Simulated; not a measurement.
Reactions of ClFGeH$_{2}$ (`[F][GeH2][Cl]`).

Computed with an electronic-structure code on PBE0-D4/def2-TZVP structures; ΔE is electronic, products minus reactants. CBS: MP2 limit from def2 TZ/QZ plus the TZ coupled-cluster correction, frozen cores. This one scheme is used for every species, atoms too. Functionals use def2-TZVPP. B3LYP here is the variant with VWN-RPA as its local correlation; programs differ in this. No spin–orbit coupling; open shells (•) take unrestricted orbitals. Spin–orbit coupling would lower the free atoms: a little for Cl, F; clearly for Ge. Bonds to Br, Ge are less sure, by a few kJ/mol each and by 10 to 20 or more in all where they break to atoms, as the def2 sets lack core-valence functions. Scalar relativity is left out up to krypton. Each species was taken in one conformer, which may not be the lowest.

```
                                                             reaction  CCSD(T)/CBS(def2) (kcal/mol)
                `[F][GeH2][Cl]` + `N=CS` → `S/C=[N]/[GeH2][Cl]` + H–F                          10.0
        `[F][GeH2][Cl]` + `[Cl][GeH3]` → `[Cl][GeH2][GeH2][Cl]` + H–F                           6.6
                                  `[F][GeH2][Cl]` → H–F + `[Cl][GeH]`                             ?
                                 `[F][GeH2][Cl]` → Cl• + `[F][GeH2]`•                         104.0
                       `[F][GeH2][Cl]` + `BO` → `B[O][GeH2][F]` + HCl                           9.1
                        `[F][GeH2][Cl]` + HBr → `[F][GeH2][Br]` + HCl                          -1.7
                                 `[F][GeH2][Cl]` → `[F][Ge][Cl]` + H₂                          13.3
`[F][GeH2][Cl]` + `F[Si](F)(S)Cl` → `F[Si](F)(Cl)[S][GeH2][Cl]` + H–F                             ?
                              `[F][GeH2][Cl]` → Cl• + F• + Ge• + 2 H•                         349.6
        `[F][GeH2][Cl]` + `[NH2][GeH3]` → `[F][GeH2][NH][GeH3]` + HCl                             ?
```

Problem. Fill in the missing values. (Estimate.)

Solution. The program gave: `[F][GeH2][Cl]` → H–F + `[Cl][GeH]`: +40.1 kcal/mol; `[F][GeH2][Cl]` + `F[Si](F)(S)Cl` → `F[Si](F)(Cl)[S][GeH2][Cl]` + H–F: +0.4 kcal/mol; `[F][GeH2][Cl]` + `[NH2][GeH3]` → `[F][GeH2][NH][GeH3]` + HCl: +9.1 kcal/mol.

Largest T1 diagnostic: 0.014, for `[F][Ge][Cl]`.

Wall times of runs on species here (2 to 10 atoms): PBE0-D4/def2-TZVPP single point (19 runs), 0.05 to 4.9 s each on 2 to 4 threads, plus one NVIDIA H100 GPU for one of the runs; CCSD(T)/def2-TZVPP single point (19 runs), 0.1 s to 3.2 min each on 2 to 4 threads, plus one NVIDIA H100 GPU for 2 of the runs; PBE0-D4/def2-TZVP relaxation (19 runs), 0.15 to 57 s each on 2 to 4 threads, plus one NVIDIA H100 GPU for 2 of the runs; PBE0-D4/def2-TZVP vibrational analysis (17 runs), 0.15 s to 2.1 min each on 2 to 4 threads, plus one NVIDIA H100 GPU for one of the runs. They ran on various AMD EPYC and Arm Neoverse processors (where recorded). Some hosts and some GPUs were shared with other jobs. The program was a development build.
